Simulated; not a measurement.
Cl2Lu, charge +1, singlet, geometry from GFN2-xTB (such geometries of metal compounds can be far from the true shape) (the multiplicity is a formal guess) (core potentials on Lu). Base run: SVWN5/def2-SV(P).

Input for the program:
Input:
```yaml
crystal:
  periodic: [false, false, false]
  atoms:
    - {symbol: Lu, position_ang: [0.30439718, -0.02656593, 0.36904131]}
    - {symbol: Cl, position_ang: [0.71786630, 0.39573308, -1.86257754]}
    - {symbol: Cl, position_ang: [-1.98917216, -0.28478124, 0.32128737]}
basis:
  gaussian:
    orbitals: def2-SV_P_.json
hamiltonian:
  xc: {name: SVWN5}
total_charge: 1
```
The basis file holds def2-SV(P) in the JSON format of the Basis Set Exchange.

The base run was repeated with changes; each row names its change, and settings that it needs were set with it.

```csv
change,ΔE vs base (eV),<S^2>
base,0.00,0.000
charge = 1; multiplicity = 3; reference = restricted open-shell,3.80,2.000
charge = 2; multiplicity = 2,16.04,0.753
charge = 0; multiplicity = 2; reference = restricted open-shell,-6.96,0.750
charge = 0; multiplicity = 2,-6.97,0.751
charge = 2; multiplicity = 2; reference = restricted open-shell,16.06,0.750
charge = 1; multiplicity = 5,10.83,6.001
charge = 2; multiplicity = 4,(withheld),(withheld)
reference = unrestricted,0.00,0.000
charge = 1; multiplicity = 3,3.78,2.001
charge = 3; multiplicity = 1,(withheld),0.000
charge = 1; multiplicity = 5; reference = restricted open-shell,10.85,6.000
```

**Question.** Complete the blanks.

**Answer.** 
- charge = 2; multiplicity = 4, ΔE vs base (eV): 21.34
- charge = 2; multiplicity = 4, <S^2>: 3.752
- charge = 3; multiplicity = 1, ΔE vs base (eV): 39.88

All states are at the same geometry, so the differences are vertical. Another spin state of an ion may lie lower. Anions depend strongly on diffuse functions, and one that lies above the neutral species isn't bound at this level. A row whose <S^2> is well above S(S+1) is a mixture of spin states.
